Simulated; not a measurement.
Reactions of CH6AsBO, SMILES `B[AsH]CO`.

Computed with an electronic-structure code on PBE0-D4/def2-TZVP structures; ΔE is electronic, products minus reactants. CCSD(T)/CBS adds triple-zeta CCSD(T) − MP2 to the extrapolated MP2 energy (def2 sets, frozen cores). This one scheme is used for every species. Functionals use def2-TZVPP. For As, Ge, Se outer-core shells are correlated without core-valence functions, which leaves a few kJ/mol of doubt a bond. Scalar relativity is left out up to krypton. One conformer a species, not always the lowest. Close contacts that the SMILES don't draw, and that count in the energies: Se···B 2.25 Å in `B[SiH](F)[SeH]`; H···Al 1.99 Å in `B[NH][AlH][Cl]`.

| reaction | CCSD(T)/CBS(def2) (kcal/mol) |
| --- | --- |
| `B[AsH]CO` + `[OH][GeH2][F]` → `B[O][GeH2][F]` + `OC[AsH2]` | -26.3 |
| `B[AsH]CO` + `O[SiH2]S` → `OCO[SiH2]S` + `B[AsH2]` | 2.8 |
| `B[AsH]CO` + `CCNC` → `BN(C)CC` + `OC[AsH2]` | -30.8 |
| `B[AsH]CO` + `N[SiH](F)F` → `BN[SiH](F)F` + `OC[AsH2]` | -25.2 |
| `B[AsH]CO` + `F[SiH2][SeH]` → `B[SiH](F)[SeH]` + `OC[AsH2]` | ? |
| `B[AsH]CO` + `[SH][GeH3]` → `OC[S][GeH3]` + `B[AsH2]` | 1.3 |
| `B[AsH]CO` + `[NH2][AlH][Cl]` → `B[NH][AlH][Cl]` + `OC[AsH2]` | -22.4 |
| `B[AsH]CO` + `N[AsH2]` → `B[AsH]N` + `OC[AsH2]` | ? |

Task: Fill in the missing values. (An estimate is asked.)

Result: The calculation gave: `B[AsH]CO` + `F[SiH2][SeH]` → `B[SiH](F)[SeH]` + `OC[AsH2]`: +8.7 kcal/mol; `B[AsH]CO` + `N[AsH2]` → `B[AsH]N` + `OC[AsH2]`: +1.8 kcal/mol.

Largest T1 diagnostic: 0.014, for `B[AsH]N`.

Wall-clock times of runs on species here (6 to 15 atoms): PBE0-D4/def2-TZVPP single point (19 runs), 1.1 to 10 s each; PBE0-D4/def2-TZVP vibrational analysis (16 runs), 23 s to 17 min each. They ran on 2 to 4 threads of various AMD EPYC, Arm Neoverse and Intel Xeon processors (where recorded). Some hosts were shared, and the program was a development build.
